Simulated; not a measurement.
The thorium ion Th+, configuration [Rn] 6d1 7s2 (the NIST ground configuration). Method: scalar-relativistic Kohn-Sham, r2SCAN, spin-unpolarised, spherical densities, finite nucleus; meta-GGA in the generalised Kohn-Sham scheme; Fermi nuclear charge, rms radius 5.7848 fm; computed with a radial shooting solver on a logarithmic mesh with Libxc functionals. Some entries of the table are withheld. Estimate them.

orbital,occ.,eigenvalue (eV),<r^2> (bohr^2),r(max) (bohr)
1s,2,-110044.3,0.0002786,(1)
2s,2,-20448.79,0.004173,0.04994
2p,6,-17121.72,0.003690,0.04243
3s,2,-5145.483,0.02669,0.1411
3p,6,-4212.944,(2),(3)
3d,10,-3372.124,0.02365,(4)
4s,2,-1308.007,0.1240,0.3149
4p,6,-1001.929,0.1439,0.3353
4d,10,-682.1150,0.1580,0.3389
4f,14,-340.2882,0.1611,0.2970
5s,2,-295.0940,0.5461,0.6608
5p,6,-201.9692,0.6920,0.7325
5d,10,-100.2558,0.9803,0.8332
6s,2,-54.4151,2.647,1.417
6p,6,(5),3.909,(6)
7s,2,-10.1415,15.67,3.394
6d,1,-9.4048,9.372,2.337

Answer. 
(1) 1s r(max) (bohr): 0.008451
(2) 3p <r^2> (bohr^2): 0.02841
(3) 3p r(max) (bohr): 0.1433
(4) 3d r(max) (bohr): 0.1172
(5) 6p eigenvalue (eV): -31.3739
(6) 6p r(max) (bohr): 1.674

The calculation behind this needed 0.14 s of wall time on one thread (processor not recorded).
